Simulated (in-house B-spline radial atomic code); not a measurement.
Orbital energies and mean radii along the 81-electron series, configuration [Xe] 4f14 5d10 6s2 6p1. The effective charge is n√(-2ε), a non-relativistic measure. Computed with an all-electron radial atomic-structure program (B-spline basis): Dirac-Hartree-Fock, average of the configuration, finite nuclei.

| ion | Z | energy of 5p3/2 (Eh) | mean radius of 5p3/2 (bohr) | energy of 6p3/2 (Eh) | mean radius of 6p3/2 (bohr) | energy of 5d3/2 (Eh) | mean radius of 5d3/2 (bohr) | energy of 6s1/2 (Eh) | mean radius of 6s1/2 (bohr) | effective charge of 5p3/2 |
| --- | --- | --- | --- | --- | --- | --- | --- | --- | --- | --- |
| Tl | 81 | -3.2173 | 1.0442 | -0.17654 | 4.0123 | -0.89449 | 1.3388 | -0.44919 | 2.5792 | 12.683 |
| Pb+ | 82 | -3.8773 | 1.0113 | -0.47099 | 3.1409 | -1.4216 | 1.2599 | -0.82097 | 2.3112 | 13.924 |
| Bi2+ | 83 | -4.6221 | 0.98007 | -0.82393 | 2.7234 | -2.0318 | 1.1927 | -1.255 | 2.1163 | 15.202 |
| Po3+ | 84 | -5.4359 | 0.95048 | -1.2261 | 2.451 | -2.7097 | 1.1347 | -1.7405 | 1.965 | 16.486 |
| At4+ | 85 | -6.3114 | 0.92254 | -1.6726 | 2.2504 | -3.4487 | 1.0838 | -2.273 | 1.8418 | 17.764 |
| Rn5+ | 86 | ? | ? | ? | ? | ? | ? | ? | ? | ? |
| Fr6+ | 87 | -8.2319 | 0.87126 | -2.6876 | 1.9631 | -5.0946 | 0.9978 | -3.4687 | 1.649 | 20.288 |
| Ra7+ | 88 | ? | ? | ? | ? | ? | ? | ? | ? | ? |
| Ac8+ | 89 | -10.363 | 0.82548 | -3.8537 | 1.76 | -6.9499 | 0.92731 | -4.8299 | 1.5015 | 22.763 |

Question: Fill in the row of Rn5+.

Answer: energy of 5p3/2 (Eh): -7.2444; mean radius of 5p3/2 (bohr): 0.89616; energy of 6p3/2 (Eh): -2.1605; mean radius of 6p3/2 (bohr): 2.0925; energy of 5d3/2 (Eh): -4.2446; mean radius of 5d3/2 (bohr): 1.0385; energy of 6s1/2 (Eh): -2.8496; mean radius of 6s1/2 (bohr): 1.7382; effective charge of 5p3/2: 19.032.

Question: Fill in the row of Ra7+.

Answer: energy of 5p3/2 (Eh): -9.2718; mean radius of 5p3/2 (bohr): 0.84773; energy of 6p3/2 (Eh): -3.2524; mean radius of 6p3/2 (bohr): 1.854; energy of 5d3/2 (Eh): -5.9969; mean radius of 5d3/2 (bohr): 0.96095; energy of 6s1/2 (Eh): -4.1291; mean radius of 6s1/2 (bohr): 1.5709; effective charge of 5p3/2: 21.531.

Question: How does the screening of 5p3/2 change?

Answer: Z less the effective charge goes from 68.32 at Z = 81 to 66.24 at Z = 89; as the effective charge is taken from the energy by the non-relativistic formula, relativistic binding enters this too.

Time and hardware: 9 timed runs behind this needed 1.7 to 2.2 s of wall time each (median 1.9 s), on one thread (processor not recorded).
